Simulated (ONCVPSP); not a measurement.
## Logarithmic derivatives: plutonium, ONCV

* Element: plutonium
* Generator: ONCVPSP 4.0.1
* Type: optimised norm-conserving Vanderbilt (ONCV)
* Functional: PW91
* Relativity: scalar-relativistic
* Frozen core: [Xe] 4f14 5d10
* Valence charge: 16
* Reference configuration: 5f6 6s2 6p6 6d0.5 7s1.5
* Partial waves: 6s+7s: rc 2.15 bohr, ncon 4, nbas 7, qcut 5.5 1/bohr, 2 projectors; 6p: rc 2.45 bohr, ncon 4, nbas 7, qcut 5.8 1/bohr, 2 projectors, debl 3.4 Ha; 6d: rc 3.80 bohr, ncon 4, nbas 9, qcut 4.8 1/bohr, 1 projector; 5f: rc 1.50 bohr, ncon 4, nbas 9, qcut 13 1/bohr, local
* Local potential: the f channel
* Core correction: Teter function fitted to the true core (icmod 2), fcfact 0.5

The phase is arctan(r·R′/R) of the radial function R(r), unwrapped; energies in Ha, scanned from -3 to 5 Ha. A pole is an energy at which the radial function vanishes at the test radius. The pseudo phase is shifted by a multiple of π to meet the all-electron one at the reference energy, and phase errors are pseudo minus all-electron; the curves can meet again beyond the range given. Levels narrower than the energy grid can be missing from the lists of poles. Where the grid stepped over a known ghost or core level, its pole and its step of π were put in at the level’s energy.

```json
{"channel": "s", "radius (bohr)": "2.19", "reference energy (Ha)": "-0.14", "poles, all-electron": "-1.46, 4.48", "poles, pseudo": "-1.46, 4.28", "unbroken range about the reference energy with phases within 0.05 rad": "the whole range", "phase error 1 Ha above the reference energy (rad)": "-0.002"}
{"channel": "p", "radius (bohr)": "2.48", "reference energy (Ha)": "-0.81", "poles, all-electron": "-0.43, 4.10", "poles, pseudo": "-1.42, -0.43, 4.09", "unbroken range about the reference energy with phases within 0.05 rad": "above -1.4", "phase error 1 Ha above the reference energy (rad)": "+0.000"}
{"channel": "d", "radius (bohr)": "3.86", "reference energy (Ha)": "-0.05", "poles, all-electron": "0.15, 1.72, 4.25", "poles, pseudo": "-1.04, 0.15, 1.71, 4.10", "unbroken range about the reference energy with phases within 0.05 rad": "-1.0 to 2.5", "phase error 1 Ha above the reference energy (rad)": "+0.002"}
{"channel": "f", "radius (bohr)": "1.52", "reference energy (Ha)": "-0.06", "poles, all-electron": "1.18", "poles, pseudo": "1.20", "unbroken range about the reference energy with phases within 0.05 rad": "below 3.4", "phase error 1 Ha above the reference energy (rad)": "+0.003"}
```

Note: ghosts flagged at negative energy: s at -265.5 eV, p at -38.5 eV, d at -28.4 eV; no localised positive-energy state flagged. A true bound ghost makes a file unfit for plane-wave use.

Phases in the d channel:

```csv
E (Ha),all-electron,pseudo
-2.98,1.451,4.593
-2.76,1.446,4.588
-2.54,1.440,4.582
-2.32,1.433,4.574
-2.10,1.425,4.566
-1.88,1.415,4.556
-1.66,1.403,4.544
-1.44,1.387,4.529
-1.22,1.367,4.509
-1.00,1.339,1.340
-0.78,1.296,1.296
-0.56,1.217,1.217
-0.34,1.007,1.007
-0.12,-0.395,-0.395
0.10,-1.496,-1.496
0.32,-1.752,-1.751
0.54,-2.116,-2.111
0.76,-3.640,-3.627
0.98,-4.384,-4.383
1.20,-4.559,-4.560
1.42,-4.641,-4.642
1.64,-4.696,-4.697
1.86,-4.742,-4.744
2.08,-4.791,-4.796
2.30,-4.861,-4.875
2.52,-5.013,-5.069
2.74,-5.786,-6.347
2.96,-7.392,-7.508
3.18,-7.649,-7.687
3.40,-7.735,-7.757
3.62,-7.781,-7.797
3.84,-7.812,-7.826
4.06,-7.835,-7.850
4.28,-7.856,-7.873
4.50,-7.877,-7.897
4.72,-7.900,-7.928
4.94,-7.928,-7.976
```

The phases are scanned on a grid, which can step over a narrow ghost, so a range of agreement may be shorter than given.

The ONCVPSP run behind this needed 5.7 s of wall time on one thread (processor not recorded).
